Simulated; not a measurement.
Reactions of C2H8BFSi, SMILES `BC(F)C[SiH3]`.

Computed with an electronic-structure code on PBE0-D4/def2-TZVP structures; ΔE is electronic, products minus reactants. CCSD(T)/CBS is the MP2 limit (def2-TZVPP, def2-QZVPP) plus CCSD(T) − MP2 in def2-TZVPP, frozen cores. This one scheme is used for every species, atoms too. No spin–orbit coupling; open shells (•) take unrestricted orbitals. Spin–orbit coupling would lower the free atoms: a little for B, C, F, Si. Elements past krypton have def2 core potentials. Bonds to Sn are less sure, by a few kJ/mol each and by 10 to 20 or more in all where they break to atoms, as the def2 sets lack core-valence functions. Each species was taken in one conformer, which may not be the lowest.

(1) Order these by ΔE at CCSD(T)/CBS, lowest first. (An estimate is asked.)
A. `BC(F)C[SiH3]` → B• + 2 C• + F• + 8 H• + Si•
B. `BC(F)C[SiH3]` + `[SiH3]N[SiH2]Cl` → `BN([SiH3])[SiH2]Cl` + `FCC[SiH3]`
C. `BC(F)C[SiH3]` + `[SiH3][SnH3]` → `[BH2][SnH2][SiH3]` + `FCC[SiH3]`
D. `BC(F)C[SiH3]` + `C[SiH](O)O` → `C[SiH](O)O[SiH3]` + `BC(C)F`
E. `BC(F)C[SiH3]` + H₂ → `FCC[SiH3]` + BH₃

Largest T1 diagnostic: 0.014, for B•.

Answers

(1) B (-1.30 eV), D (-1.15 eV), E (-0.18 eV), C (+0.01 eV), A (+47.52 eV).

Wall-clock times of runs on species here (2 to 13 atoms): CCSD(T)/def2-QZVPP single point (2 runs), 0.15 to 4.6 s each on 2 threads; PBE0-D4/def2-TZVP vibrational analysis (10 runs), 0.15 s to 5.4 min each on 2 to 4 threads. They ran on Arm Neoverse V1 or Arm Neoverse V2 (where recorded). Some hosts were shared, and the program was a development build.
